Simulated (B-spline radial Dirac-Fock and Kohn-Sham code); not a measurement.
# Scattering functions of Cf⁹²⁺

System: the Cf⁹²⁺ ion, configuration [He] 2s2 2p2.

These are calculated numbers from a B-spline atomic structure program; the model is Dirac-Fock densities. f₀ is the Fourier transform of the spherical electron density, S the Waller-Hartree incoherent function, and s = sin θ/λ.

```
s (Å⁻¹)     f₀      S
      0  6.000  0.000
   0.05  6.000  0.000
    0.1  5.999  0.001
   0.15  5.998  0.003
    0.2  5.997  0.005
   0.25  5.995  0.008
    0.3  5.992  0.012
   0.35  5.989  0.016
    0.4  5.986  0.021
   0.45  5.982  0.026
    0.5  5.978  0.032
    0.6  5.969  0.046
    0.7  5.958  0.063
    0.8  5.945  0.082
    0.9  5.930  0.103
      1  5.914  0.127
    1.1  5.896  0.153
    1.2  5.877  0.182
    1.4  5.833  0.245
    1.6  5.784  0.317
    1.8  5.728  0.397
      2  5.667  0.484
    2.5  5.493  0.728
      3  5.292  1.003
    3.5  5.069  1.297
      4  4.831  1.599
      5  4.333  2.196
      6  3.839  2.736
```

f₀ starts at the number of electrons, 6. The sum of ⟨r²⟩ over the electrons is 0.01181 bohr².
